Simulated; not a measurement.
Values are calculated unless marked as measured or tabulated.
Ionisation ladder of gadolinium, from Gd22+ to Gd43+. Each ion is in the ground configuration listed by NIST, and IE = E(next ion) - E(this ion). Level of theory: scalar-relativistic Kohn-Sham, PBE, spin-unpolarised, spherical densities, point nucleus (a radial shooting solver on a logarithmic mesh with Libxc functionals).

species      configuration  IE, Delta-SCF (eV)  <r> HOMO (bohr)  IE, NIST (eV)       kind  error (eV)
Gd22+             [Kr] 4d6              724.88            0.557            719     theory        +5.9
Gd23+             [Kr] 4d5              765.49            0.551            761     theory        +4.5
Gd24+             [Kr] 4d4              806.70            0.546            810     theory        -3.3
Gd25+             [Kr] 4d3              848.51            0.540            851     theory        -2.5
Gd26+             [Kr] 4d2              890.90            0.534            895     theory        -4.1
Gd27+             [Kr] 4d1              933.86            0.529            937     theory        -3.1
Gd28+                 [Kr]              1115.5            0.518           1100     theory       +15.5
Gd29+    [Ar] 3d10 4s2 4p5              1159.7            0.515           1142     theory       +17.7
Gd30+    [Ar] 3d10 4s2 4p4              1204.2            0.511           1189     theory       +15.2
Gd31+    [Ar] 3d10 4s2 4p3              1249.0            0.507           1233     theory       +16.0
Gd32+    [Ar] 3d10 4s2 4p2              1293.9            0.504           1321     theory       -27.1
Gd33+    [Ar] 3d10 4s2 4p1              1339.1            0.500           1368     theory       -28.9
Gd34+        [Ar] 3d10 4s2              1491.4            0.486           1481     theory       +10.4
Gd35+        [Ar] 3d10 4s1              1538.4            0.483         1532.3  semi-emp.        +6.1
Gd36+            [Ar] 3d10              2635.2            0.214           2621     theory       +14.2
Gd37+             [Ar] 3d9              2740.9            0.212           2720     theory       +20.9
Gd38+             [Ar] 3d8              2848.0            0.210           2827     theory       +21.0
Gd39+             [Ar] 3d7              2956.7            0.208           2941     theory       +15.7
Gd40+             [Ar] 3d6              3066.8            0.206           3050     theory       +16.8
Gd41+             [Ar] 3d5              3178.4            0.204           3160     theory       +18.4
Gd42+             [Ar] 3d4              3291.4            0.202           3312     theory       -20.6
Gd43+             [Ar] 3d3              3405.7            0.201           3424     theory       -18.3

Reference values: NIST Atomic Spectra Database (exp. = measured, semi-emp. = semi-empirical, theory = theoretical value adopted there). The ionisation energy per charge of the ion left behind rises most, in proportion, at Gd36+ ([Ar] 3d10), from 42.732 to 71.221 eV. Spin polarisation and multiplet splitting are left out, so open shells lie too high by an amount that depends on their filling. Spin-orbit splitting is averaged out at the scalar-relativistic level.

Beside tabulated values, note that spin-unpolarised runs miss the spin-polarisation part of the exchange energy of open shells.

Time and hardware: 23 timed runs behind this needed 0.09 to 0.12 s of wall time each (median 0.11 s), on one thread (processor not recorded).
